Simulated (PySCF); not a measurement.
Screening by computed properties: pick the candidate that meets the target.

Species are written as SMILES; each is one conformer at its optimised geometry, gas phase, non-relativistic unless stated; the electronic structure was computed with PySCF and density fitting.

The conformers computed, where there is a choice (atom-mapped SMILES and torsion angles):
- `[CH:1]#[C:2][C@:3]([CH3:4])([Cl:5])[SiH2:6][CH3:7]`: C2–C3–Si6–C7 55°
- `[O:1]=[C:2]1[CH2:3][C@H:4]([CH2:5][CH2:6][OH:7])[O:8]1`: C3–C4–C5–C6 -169°, C4–C5–C6–O7 -178°, H–O7–C6–C5 -63°
- `[CH3:1][O:2][C@@H:3]([CH3:4])[O:5][CH:6]=[C:7]=[O:8]`: C1–O2–C3–C4 174°, O2–C3–O5–C6 163°, C3–O5–C6–C7 -4°
- `[CH2:1]=[CH:2][O:3][CH2:4][CH2:5][CH2:6][CH3:7]`: C1–C2–O3–C4 0°, C2–O3–C4–C5 180°, O3–C4–C5–C6 180°, C4–C5–C6–C7 180°
- `[CH2:1]=[CH:2][O:3][CH2:4][O:5][C:6]([CH3:7])=[O:8]`: C1–C2–O3–C4 -1°, C2–O3–C4–O5 -79°, O3–C4–O5–C6 121°, C4–O5–C6–C7 -177°
- `[O:1]=[CH:2][C@@H:3]1[CH2:4][O:5][C@H:6]1[CH2:7][OH:8]`: O1–C2–C3–C4 -147°, O5–C6–C7–O8 49°, H–O8–C7–C6 -53°
- `[O:1]=[CH:2][C@@H:3]1[CH2:4][O:5][C@@H:6]1[CH2:7][OH:8]`: O1–C2–C3–C4 177°, O5–C6–C7–O8 -52°, H–O8–C7–C6 55°
- `[CH3:1][C@H:2]([OH:3])/[CH:4]=[CH:5]/[O:6][CH:7]=[O:8]`: C1–C2–C4–C5 -117°, C4–C5–O6–C7 -178°, C5–O6–C7–O8 0°, H–O3–C2–C1 -178°

The conformers of `COC1CCCC1` aren't listed.

Task: Wanted: dipole moment between 2.6 D and 3 D (B3LYP/def2-SVPD) and electronic spatial extent ⟨r²⟩ about the centre of nuclear charge below 1030 bohr² (B3LYP/def2-SVPD), at GFN2-xTB geometries. Which candidate meets both?
A. `O1[C@H](CC1=O)CCO`
B. `C=COCCCC`
C. `O=C[C@@H]1CO[C@@H]1CO`
D. `C#C[C@](C)(Cl)[SiH2]C`
E. `O=C[C@@H]1CO[C@H]1CO`
F. `CO[C@@H](C)OC=C=O`
G. `C=COCOC(C)=O`

Result: C. Computed values:
```csv
species,dipole moment,electronic spatial extent ⟨r²⟩ about the centre of nuclear charge
CO[C@@H](C)OC=C=O,0.96 D,1116 bohr²
C=COCCCC,1.12 D,1347 bohr²
C=COCOC(C)=O,1.34 D,1043 bohr²
C#C[C@](C)(Cl)[SiH2]C,1.63 D,1154 bohr²
O=C[C@@H]1CO[C@H]1CO,2.25 D,1019 bohr²
O=C[C@@H]1CO[C@@H]1CO,2.95 D,854 bohr²
O1[C@H](CC1=O)CCO,3.17 D,1250 bohr²
```

Task: Wanted: lowest triplet excitation (Tamm–Dancoff) above 5.2 eV (TDA B3LYP/def2-SVPD) and HOMO energy below -7.3 eV (B3LYP/def2-SVPD), at GFN2-xTB geometries. Which candidate meets both?
A. `[C@H]1(CCO)CC(=O)O1`
B. `C#C[C@](C)(Cl)[SiH2]C`
C. `CO[C@@H](C)OC=C=O`
D. `O=C[C@@H]1CO[C@@H]1CO`
E. `C=COCCCC`

Result: A. Computed values:
| species | lowest triplet excitation (Tamm–Dancoff) | HOMO energy |
| --- | --- | --- |
| CO[C@@H](C)OC=C=O | 2.00 eV | -6.12 eV |
| O=C[C@@H]1CO[C@@H]1CO | 3.73 eV | -7.19 eV |
| C=COCCCC | 4.56 eV | -6.52 eV |
| C#C[C@](C)(Cl)[SiH2]C | 4.90 eV | -7.45 eV |
| [C@H]1(CCO)CC(=O)O1 | 5.41 eV | -7.95 eV |

Task: Wanted: lowest singlet excitation between 5 eV and 5.5 eV (TDDFT B3LYP/def2-SVPD) and HOMO–LUMO gap below 7.5 eV (B3LYP/def2-SVPD), at GFN2-xTB geometries. Which candidate meets both?
A. `CO[C@@H](C)OC=C=O`
B. `O=C1C[C@H](CCO)O1`
C. `C=COCCCC`
D. `C#C[C@](C)(Cl)[SiH2]C`
E. `COC1CCCC1`
F. `O=C[C@@H]1CO[C@H]1CO`
G. `C=COCOC(C)=O`

Result: D. Computed values:
```csv
species,lowest singlet excitation,HOMO–LUMO gap
CO[C@@H](C)OC=C=O,2.43 eV,4.08 eV
O=C[C@@H]1CO[C@H]1CO,4.18 eV,6.03 eV
C#C[C@](C)(Cl)[SiH2]C,5.42 eV,6.69 eV
C=COCOC(C)=O,5.65 eV,6.56 eV
O=C1C[C@H](CCO)O1,5.91 eV,7.59 eV
C=COCCCC,6.21 eV,6.97 eV
COC1CCCC1,6.57 eV,7.45 eV
```

Task: Wanted: static isotropic polarisability below 76 au (B3LYP/def2-SVPD) and smallest rotational constant above 1.15 GHz (GFN2-xTB), at GFN2-xTB geometries. Which candidate meets both?
A. `C#C[C@](C)(Cl)[SiH2]C`
B. `O=CO/C=C/[C@H](C)O`
C. `CO[C@@H](C)OC=C=O`
D. `C=COCOC(C)=O`

Result: D. Computed values:
```csv
species,static isotropic polarisability,smallest rotational constant
C=COCOC(C)=O,71.5 au,1.215 GHz
CO[C@@H](C)OC=C=O,73.1 au,1.092 GHz
O=CO/C=C/[C@H](C)O,78.4 au,0.765 GHz
C#C[C@](C)(Cl)[SiH2]C,99.9 au,1.295 GHz
```

Cost: 9 timed runs behind this (TDDFT B3LYP/def2-SVPD; inputs of 16 to 19 atoms) took 46 to 81 s of wall time each (median 78 s), on one thread of Arm Neoverse N1 (where recorded). Some hosts were shared, so the times are rough.
